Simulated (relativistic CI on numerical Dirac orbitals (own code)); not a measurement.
## Line list: Forbidden lines, Fl LXVII

Calculated at this level of theory: Dirac-Coulomb-Breit CI, orbitals from a KLI potential per configuration, model QED, unscaled Slater integrals (own radial code, finite nucleus).

Configuration list (outside the closed core [Ar] 3d10): 4s2.4p6.4d10.4f2, 4s2.4p6.4d9.4f3, 4s2.4p6.4d10.4f.5s, 4s2.4p5.4d10.4f3, 4s2.4p6.4d10.5s2, 4s2.4p6.4d10.4f.5p, 4s2.4p6.4d9.4f2.5s, 4s.4p6.4d10.4f3, 4s2.4p6.4d10.5s.5p, 4s2.4p6.4d10.4f.5d, 4s2.4p6.4d9.4f2.5p, 4s2.4p6.4d10.4f.5f, 4s2.4p6.4d10.4f.5g, 4s2.4p6.4d10.5p.5d, 4s2.4p5.4d10.4f2.5s, 4s2.4p6.4d10.4f.6s, 4s2.4p6.4d10.4f.6p, 4s2.4p6.4d10.4f.6d, 4s2.4p6.4d10.4f.6g, 4s.4p6.4d10.4f.5s2, 4s2.4p6.4d10.4f.7s, 4s2.4p6.4d10.5s.5d, 4s2.4p6.4d9.5s2.5d, 4s2.4p6.4d10.5p2, 4s2.4p6.4d9.5s.5p2, 4s2.4p6.4d10.5d2, 4s2.4p6.4d9.5s.5d2. Double excitations out of closed p, d and f shells are left out; levels of such configurations are missing from the list, as are those of other unlisted configurations, and high levels can miss mixing partners.

| λ vac (Å) | Lower | Upper | Type | A (s⁻¹) | gf | Branching (%) |
| --- | --- | --- | --- | --- | --- | --- |
| 26.665 | 4s2.4p6.4d10.4f2 1I_6 [7] | 4s2.4p6.4d9.4f3 3K°_8 [150] | M2 | 3.80e+05 | 6.88e-07 | 31.0 |
| 27.300 | 4s2.4p6.4d10.4f2 1I_6 [7] | 4s2.4p6.4d9.4f3 3K°_8 [129] | M2 | 1.07e+05 | 2.03e-07 | 9.7 |
| 191.39 | 4s2.4p6.4d10.4f2 3P_1 [9] | 4s2.4p6.4d10.4f2 1S_0 [13] | M1 | 2.48e+06 | 1.36e-05 | 99.9 |
| 204.75 | 4s2.4p6.4d10.4f2 3F_3 [6] | 4s2.4p6.4d10.4f2 1D_2 [12] | M1 | 3.76e+05 | 1.18e-05 | 22.7 |
| 213.82 | 4s2.4p6.4d9.4f3 5L°_8 [32] | 4s2.4p6.4d9.4f3 3K°_8 [117] | M1 | 3.47e+05 | 4.05e-05 | 25.7 |
| 223.37 | 4s2.4p6.4d9.4f3 3M°_9 [41] | 4s2.4p6.4d9.4f3 3L°_9 [128] | M1 | 2.41e+05 | 3.43e-05 | 23.3 |
| 225.17 | 4s2.4p6.4d10.4f2 3F_2 [2] | 4s2.4p6.4d10.4f2 3P_2 [8] | M1 | 6.98e+05 | 2.65e-05 | 99.5 |
| 232.21 | 4s2.4p6.4d10.4f2 3H_5 [4] | 4s2.4p6.4d10.4f2 3H_6 [10] | M1 | 1.33e+06 | 1.40e-04 | 86.1 |
| 234.67 | 4s2.4p6.4d10.4f2 3H_4 [1] | 4s2.4p6.4d10.4f2 1G_4 [5] | M1 | 4.17e+05 | 3.10e-05 | 99.9 |
| 238.57 | 4s2.4p6.4d10.4f2 3P_2 [8] | 4s2.4p6.4d10.4f2 1D_2 [12] | M1 | 9.76e+05 | 4.17e-05 | 59.0 |
| 240.33 | 4s2.4p6.4d9.4f3 5H°_5 [30] | 4s2.4p6.4d9.4f3 5H°_6 [99] | M1 | 1.36e+06 | 1.54e-04 | 3.9 |
| 240.48 | 4s2.4p6.4d9.4f3 3L°_9 [72] | 4s2.4p6.4d9.4f3 3M°_10 [154] | M1 | 4.57e+05 | 8.32e-05 | 91.2 |
| 240.78 | 4s2.4p6.4d9.4f3 3M°_10 [46] | 4s2.4p6.4d9.4f3 3N°_11 [121] | M1 | 5.13e+05 | 1.03e-04 | 99.9 |
| 241.59 | 4s2.4p6.4d10.4f2 1G_4 [5] | 4s2.4p6.4d10.4f2 3F_4 [11] | M1 | 6.88e+05 | 5.42e-05 | 43.4 |
| 243.69 | 4s2.4p6.4d9.4f3 3K°_8 [55] | 4s2.4p6.4d9.4f3 3K°_8 [129] | M1 | 3.40e+05 | 5.14e-05 | 31.0 |
| 244.53 | 4s2.4p6.4d9.4f3 3K°_8 [55] | 4s2.4p6.4d9.4f3 3L°_9 [128] | M1 | 3.45e+05 | 5.88e-05 | 33.3 |
| 244.77 | 4s2.4p6.4d10.4f2 3F_3 [6] | 4s2.4p6.4d10.4f2 3F_4 [11] | M1 | 8.08e+05 | 6.53e-05 | 51.0 |
| 245.45 | 4s2.4p6.4d9.4f3 5K°_7 [37] | 4s2.4p6.4d9.4f3 5K°_8 [105] | M1 | 1.68e+06 | 2.58e-04 | 86.7 |
| 248.34 | 4s2.4p6.4d9.4f3 3L°_7 [47] | 4s2.4p6.4d9.4f3 3K°_8 [117] | M1 | 7.12e+05 | 1.12e-04 | 52.7 |
| 250.57 | 4s2.4p6.4d10.4f2 3H_4 [1] | 4s2.4p6.4d10.4f2 3H_5 [4] | M1 | 1.29e+06 | 1.34e-04 | 100.0 |
| 255.78 | 4s2.4p6.4d9.4f3 5L°_8 [32] | 4s2.4p6.4d9.4f3 5L°_9 [100] | M1 | 1.82e+06 | 3.38e-04 | 88.1 |
| 263.23 | 4s2.4p6.4d9.4f3 1L°_8 [63] | 4s2.4p6.4d9.4f3 3L°_9 [132] | M1 | 4.35e+05 | 8.58e-05 | 65.4 |
| 264.92 | 4s2.4p6.4d9.4f3 3M°_9 [41] | 4s2.4p6.4d9.4f3 5L°_10 [109] | M1 | 4.56e+05 | 1.01e-04 | 45.8 |
| 265.25 | 4s2.4p6.4d10.4f2 3P_1 [9] | 4s2.4p6.4d10.4f2 1D_2 [12] | M1 | 3.01e+05 | 1.59e-05 | 18.2 |
| 266.75 | 4s2.4p6.4d10.4f2 3F_2 [2] | 4s2.4p6.4d10.4f2 3F_3 [6] | M1 | 8.46e+05 | 6.32e-05 | 94.7 |
| 275.83 | 4s2.4p6.4d9.4f3 3M°_10 [46] | 4s2.4p6.4d9.4f3 5L°_10 [109] | M1 | 5.17e+05 | 1.24e-04 | 52.0 |
| 281.59 | 4s2.4p6.4d9.4f3 3L°_7 [18] | 4s2.4p6.4d9.4f3 5L°_8 [32] | M1 | 1.25e+06 | 2.53e-04 | 100.0 |
| 292.75 | 4s2.4p6.4d9.4f3 3M°_9 [41] | 4s2.4p6.4d9.4f3 5L°_9 [100] | M1 | 2.22e+05 | 5.42e-05 | 10.8 |
| 295.25 | 4s2.4p6.4d10.4f2 3P_0 [3] | 4s2.4p6.4d10.4f2 3P_1 [9] | M1 | 4.65e+05 | 1.82e-05 | 77.1 |
| 300.68 | 4s2.4p6.4d10.4f2 1I_6 [7] | 4s2.4p6.4d10.4f2 3H_6 [10] | M1 | 2.14e+05 | 3.77e-05 | 13.9 |

Terms are leading LS components. Brackets give the number of a level in order of energy, since labels repeat. The list gives strong lines, with weight on those to low levels, among the lowest 400 of 2106 levels, so that lines to higher ones, which can be the strongest, are missing. Levels whose partners in the same complex of configurations lie outside the list can be far off, and so can their lines. Rates are taken at the computed energies, electric ones in the length gauge.

At this charge energies of transitions that change n are usually good to better than 1 %, and those within a shell (Δn = 0) to a few per cent.

**Question.** From the table, what is the radiative lifetime of 4s2.4p6.4d10.4f2 1D_2?

**Answer.** The listed rates from this level add up to about 1.65e+06 s⁻¹, 100 % of its decay; with all channels τ = 6.04e-07 s.

LS names give the leading component of a level, which can be under half, so a name can repeat, a term be missing and a line seem to break the LS rules.

Timing: the run behind this took 3.2 s of wall time on one thread of AMD EPYC 7R43 (Zen 3). The host was shared with other jobs, which can slow a run.
